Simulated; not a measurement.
Reactions of `C[O][GaH][SH]`.

Computed with an electronic-structure code on PBE0-D4/def2-TZVP structures; ΔE is electronic, products minus reactants. CCSD(T)/CBS is the MP2 limit (def2-TZVPP, def2-QZVPP) plus CCSD(T) − MP2 in def2-TZVPP, frozen cores. This one scheme is used for every species. def2 core potentials past Kr. For Br, Ga, Sb, Sn outer-core shells are correlated without core-valence functions, which leaves a few kJ/mol of doubt a bond. Scalar relativity is left out up to krypton. One conformer a species, not always the lowest.

| reaction | CCSD(T)/CBS(def2) (kcal/mol) |
| --- | --- |
| `C[O][GaH][SH]` + `[NH2][GaH][Br]` → `C[O][Ga]([SH])[Br]` + `[NH2][GaH2]` | ? |
| `C[O][GaH][SH]` + `C[O][SnH]([F])[O][SiH3]` → `C[O][Ga]([SH])[O][SiH3]` + `C[O][SnH2][F]` | -3.6 |
| `C[O][GaH][SH]` + `FC1=CC1Cl` → `C[O][Ga]([F])[SH]` + `ClC1C=C1` | ? |
| `C[O][GaH][SH]` + `CON` → `C[O][GaH][O]C` + `NS` | -18.5 |
| `C[O][GaH][SH]` + `CO[SiH2]C` → `C[O][GaH2]` + `CO[SiH2]CS` | 36.7 |
| `C[O][GaH][SH]` + tert-butanol → `[OH][GaH][SH]` + `COC(C)(C)C` | -2.2 |
| `C[O][GaH][SH]` + `[CH3][Zn][CH2]F` → `F[CH2][GaH][SH]` + `C[O][Zn][CH3]` | 1.2 |
| `C[O][GaH][SH]` + `[F][Sb]([F])[SiH3]` → `[SiH3][GaH][SH]` + `C[O][Sb]([F])[F]` | -5.2 |
| `C[O][GaH][SH]` + `[OH][Al]([F])[CH2][SiH3]` → `[SiH3][CH2][GaH][SH]` + `C[O][Al]([OH])[F]` | ? |

Q: Fill in the missing values. (Best estimate.)

A: the program gave: `C[O][GaH][SH]` + `[NH2][GaH][Br]` → `C[O][Ga]([SH])[Br]` + `[NH2][GaH2]`: +2.3 kcal/mol; `C[O][GaH][SH]` + `FC1=CC1Cl` → `C[O][Ga]([F])[SH]` + `ClC1C=C1`: -43.4 kcal/mol; `C[O][GaH][SH]` + `[OH][Al]([F])[CH2][SiH3]` → `[SiH3][CH2][GaH][SH]` + `C[O][Al]([OH])[F]`: -13.8 kcal/mol.

Largest T1 diagnostic: 0.015, for `[F][Sb]([F])[SiH3]`.

Wall-clock times of runs on species here (5 to 18 atoms): PBE0-D4/def2-TZVPP single point (28 runs), 0.45 to 9 s each on 2 to 4 threads, plus one NVIDIA H100 GPU for 3 of the runs; PBE0-D4/def2-TZVP vibrational analysis (20 runs), 9 s to 4 min each on 2 to 4 threads, plus one NVIDIA H100 GPU for 3 of the runs. They ran on various AMD EPYC, Arm Neoverse and Intel Xeon processors (where recorded). Some hosts and some GPUs were shared, and the program was a development build.
